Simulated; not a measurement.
## Two structures, one formula

Two relaxed structures of C2H5BN (charge -1), singlet (PBE0-D4/def2-TZVPD; forces vanish, vibrations not checked).

A:

```
9
angstrom
B -0.1474 0.6465 -0.8112
C -0.1400 0.0308 0.6160
C 0.4842 -0.8319 -0.4090
N -0.3376 -0.0870 1.8726
H 0.6353 1.5478 -1.0585
H -1.1974 0.6637 -1.4308
H -0.0473 -1.7537 -0.6543
H 1.5634 -0.9766 -0.3272
H -0.8133 0.7604 2.2025
```

B:

```json
{"atom": "B1", "x (Å)": "-0.1353", "y (Å)": "-0.0312", "z (Å)": "0.7427"}
{"atom": "C2", "x (Å)": "-0.1219", "y (Å)": "0.5571", "z (Å)": "-0.7236"}
{"atom": "C3", "x (Å)": "0.4980", "y (Å)": "-0.8491", "z (Å)": "-0.4351"}
{"atom": "N4", "x (Å)": "-0.4318", "y (Å)": "0.0269", "z (Å)": "2.0651"}
{"atom": "H5", "x (Å)": "0.5825", "y (Å)": "1.3340", "z (Å)": "-1.0271"}
{"atom": "H6", "x (Å)": "-1.0154", "y (Å)": "0.5633", "z (Å)": "-1.3512"}
{"atom": "H7", "x (Å)": "-0.0189", "y (Å)": "-1.6971", "z (Å)": "-0.8884"}
{"atom": "H8", "x (Å)": "1.5791", "y (Å)": "-0.9263", "z (Å)": "-0.5651"}
{"atom": "H9", "x (Å)": "-0.9013", "y (Å)": "0.9026", "z (Å)": "2.2958"}
```

Program: an electronic-structure code. Basis: def2-TZVPPD. Cores are frozen in the correlated methods. B3LYP uses VWN-RPA correlation.

Question: Which structure is lower at CCSD(T), and by how much? (To be estimated.)

Answer: Computed: B, by 57.6 kJ/mol (electronic energy, against the other). By their contacts, A is C₂H₅BN ([NH][C]1[BH2][CH2]1), total charge -1 and B is C₂H₅BN ([NH][B]1[CH2][CH2]1), total charge -1.

All methods give the same order:

```json
{"method": "PBE-D4", "E(B) − E(A) (kJ/mol)": "-47.6"}
{"method": "r2SCAN-D4", "E(B) − E(A) (kJ/mol)": "-53.4"}
{"method": "PBE0-D4", "E(B) − E(A) (kJ/mol)": "-52.3"}
{"method": "B3LYP-D4", "E(B) − E(A) (kJ/mol)": "-53.1"}
{"method": "wB97M-V", "E(B) − E(A) (kJ/mol)": "-56.5"}
{"method": "HF", "E(B) − E(A) (kJ/mol)": "-55.7"}
{"method": "MP2", "E(B) − E(A) (kJ/mol)": "-67.4"}
{"method": "CCSD", "E(B) − E(A) (kJ/mol)": "-58.9"}
{"method": "CCSD(T)", "E(B) − E(A) (kJ/mol)": "-57.6"}
```

T1 diagnostic: at most 0.015.

Labels in which every atom is bracketed show which atoms are joined, not bond orders.

For scale, one of the runs: CCSD(T)/def2-TZVPPD, 233 basis functions, launched by `dft run in.yaml --threads 2 --pin off --events-out ev --progress --plain --max-ram 4352MiB`. Hardware: 2 CPU threads of an Intel Xeon 6975P-C, shared host. Wall time 110 s; peak host memory 2 GiB.
